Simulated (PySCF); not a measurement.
Cost against size for one kind of job: TDDFT wB97X-D/def2-SVPD, vertical, gas phase, core orbitals frozen in the response in PySCF 2.14.0, density-fitted response routines; work: 10 singlets by full TDDFT, 4 Tamm–Dancoff triplets, polarisability, ΔSCF ions. Hardware: an Arm Neoverse V1 with one thread, on a shared host. Other jobs ran on the host; a repeat could differ by tens of per cent or more.

```tsv
species (SMILES)	atoms	electrons	basis functions	SCF cycles	wall time
C/C=N\O	9	32	123	12	25 s
CNC=O	9	32	123	14	?
C#CC[AsH2]	9	56	138	12	35 s
Fc1ccc2ccccn12	16	70	251	14	?
N#CCc1ccc(F)cc1	16	70	251	14	2.9 min
```

Task: Estimate the withheld figures.

Result: `CNC=O`: 33 s; `Fc1ccc2ccccn12`: 2.5 min.

Task: With all rows, how does the wall time grow with the number of basis functions N?

Result: A straight line through log(time) against log(N) has slope 2.4 between N = 123 and 251, and the rows scatter about it by a factor of about 1.1 (standard error of the fit). This is a fit to these rows, whose iteration counts differ, not the method's formal scaling.

Task: Which species took longest, and how many times the shortest run?

Result: `N#CCc1ccc(F)cc1`, at 2.9 min: about 7 times the shortest (25 s).
